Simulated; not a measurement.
A nudged elastic band was laid between two geometries of C2H9NOSi2 (15 atoms, charge 0, multiplicity 1).

Computed with RKS revPBE-D4/6-31G.

```
movable images  : 7
climbing image  : yes
spring          : 5.0 eV/Å²
optimiser       : quadratic models (default)
start path      : through a guess of the saddle point
force threshold : 0.05 eV/Å
iteration limit : 49
end points      : relaxed
```

First end point:

```xyz
15
Properties=species:S:1:pos:R:3
C -0.072 -2.284 -0.358
Si 0.213 -0.790 0.819
Si 1.675 0.949 0.278
C -0.290 1.001 0.138
N -0.827 1.016 -1.178
O -0.818 1.957 1.146
H -0.019 -1.911 -1.394
H 0.703 -3.054 -0.214
H -1.062 -2.740 -0.188
H -0.121 -1.023 2.278
H 2.303 1.804 1.350
H 2.424 0.944 -1.035
H -1.742 0.586 -1.324
H -0.679 1.864 -1.727
H -1.711 1.631 1.439
```

Last end point:

```xyz
15
Properties=species:S:1:pos:R:3
C -0.020 -2.281 -0.376
Si 0.281 -0.790 0.800
Si 1.657 0.997 0.195
C -0.313 0.989 0.162
N -0.924 0.999 -1.122
O -0.811 1.922 1.207
H 0.773 -3.040 -0.264
H -0.995 -2.755 -0.172
H -0.012 -1.903 -1.411
H 0.032 -1.046 2.272
H 2.313 1.867 1.237
H 2.334 1.025 -1.156
H -1.832 0.543 -1.220
H -0.831 1.856 -1.671
H -1.675 1.566 1.548
```

**Question.** What changes between the two ends?

**Answer.** No bond is made or broken. The dihedral H8–C1–Si2–Si3 goes from 84 to -153°. The two ends are copies of one structure, up to a mirror image or an exchange of like atoms.

**Question.** What energy profile does the band end with?

**Answer.** It converged. The highest image is number 4 of 0 to 8, 0.039 eV above the ends, which have the same energy within 2 meV. A vibrational analysis at the climbing image gives one clearly imaginary mode, 126i cm⁻¹: a first-order saddle point. Limits of this set-up: no polarisation functions.

```tsv
image	path coordinate (Å)	energy (eV)	dihedral H8–C1–Si2–Si3 (°)
0	0.00	0.000	84
1	0.47	0.005	99
2	0.94	0.018	115
3	1.41	0.032	130
4	1.88	0.039	146
5	2.33	0.033	162
6	2.78	0.019	177
7	3.23	0.005	-168
8	3.68	0.000	-153
```

**Question.** What is the geometry of the highest image?

**Answer.** 
```xyz
15
Properties=species:S:1:pos:R:3
C 0.017 -2.298 -0.381
Si 0.284 -0.785 0.786
Si 1.646 1.016 0.191
C -0.322 0.990 0.150
N -0.957 1.019 -1.118
O -0.804 1.909 1.222
H 0.874 -2.416 -1.062
H -0.098 -3.222 0.210
H -0.890 -2.146 -0.989
H 0.006 -1.035 2.253
H 2.295 1.911 1.216
H 2.326 1.016 -1.160
H -1.867 0.565 -1.206
H -0.874 1.882 -1.658
H -1.659 1.542 1.576
```

**Question.** What are the harmonic wavenumbers there?

**Answer.** 126i, 103, 115, 203, 215, 295, 315, 347, 385, 414, 454, 520, 545, 569, 585, 607, 613, 656, 713, 833, 846, 871, 889, 1152, 1204, 1253, 1306, 1464, 1477, 1662, 2100, 2107, 2160, 2997, 3093, 3106, 3404, 3428, 3546 cm⁻¹.

Run time: 7.8 min on 1 thread of Intel(R) Xeon(R) 6975P-C (Granite Rapids), with other jobs on the host, peak memory 0.16 GiB.
